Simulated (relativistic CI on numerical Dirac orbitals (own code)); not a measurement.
# What each ingredient does to the levels of Db86+

Base calculation: Dirac-Coulomb-Breit CI, separate exchange-only KLI orbitals for each configuration, QED by a radiative potential, unscaled Slater integrals.

Configuration list (outside the closed core [Ne]): 3s²3p⁶3d, 3s²3p⁵3d², 3s3p⁶3d², 3s²3p⁶4s, 3s²3p⁶4p, 3s²3p⁶4d, 3s²3p⁵3d4s, 3s²3p⁶4f, 3s²3p⁵3d4p, 3p⁶3d³, 3p⁵3d⁴, 3p⁵3d³4s. Double excitations out of closed p, d and f shells are left out; levels of such configurations are missing from the list, as are those of other unlisted configurations, and high levels can miss mixing partners. These lack a partner that the ground configuration has and come out too high: 3s²3p⁵3d4p.

Variants: (1) only the first 3 configurations. Shifts of the energy above 3s²3p⁶3d ²D3/2, in eV, for the lowest level and the first level of each name with at least 55 % of one term (blank where a level changes its place among those of its configuration and J or its character, or is not in the variant):

```
            Level     Base   Δ(1)
   3s²3p⁶3d ²D3/2     0.00   0.00
   3s²3p⁶3d ²D5/2   390.37  -0.09
 3s²3p⁵3d² ⁴D°1/2   413.27  -0.71
 3s²3p⁵3d² ⁴G°9/2   789.02  -0.72
3s²3p⁵3d² ²H°11/2   804.78  -0.72
 3s²3p⁵3d² ²G°9/2   833.54  -0.72
 3s²3p⁵3d² ²F°5/2   873.40  -0.43
 3s²3p⁵3d² ²P°1/2   882.14  -0.71
3s²3p⁵3d² ⁴G°11/2  1177.04  -0.71
   3s3p⁶3d² ⁴F3/2  2822.79  -0.79
 3s²3p⁵3d² ²H°9/2  2828.91  -0.72
   3s3p⁶3d² ⁴F7/2  3207.27  -0.82
   3s3p⁶3d² ⁴P3/2  3224.23  -0.83
   3s3p⁶3d² ²G9/2  3232.37  -0.75
```

At this charge energies of transitions that change n are usually good to better than 1 %, and those within a shell (Δn = 0) to a few per cent.

Ionisation energy from the two ground configurations alone: base 12699.7 eV. The NIST ASD value (theoretical) is 12700 eV.

LS names give the leading component of a level, which can be under half, so a name can repeat, a term be missing and a line seem to break the LS rules.

Of two timed runs behind this, the shorter took 0.08 s of wall time and the longer 0.5 s, on one thread of Arm Neoverse V2. The hosts were shared, so the times are rough.
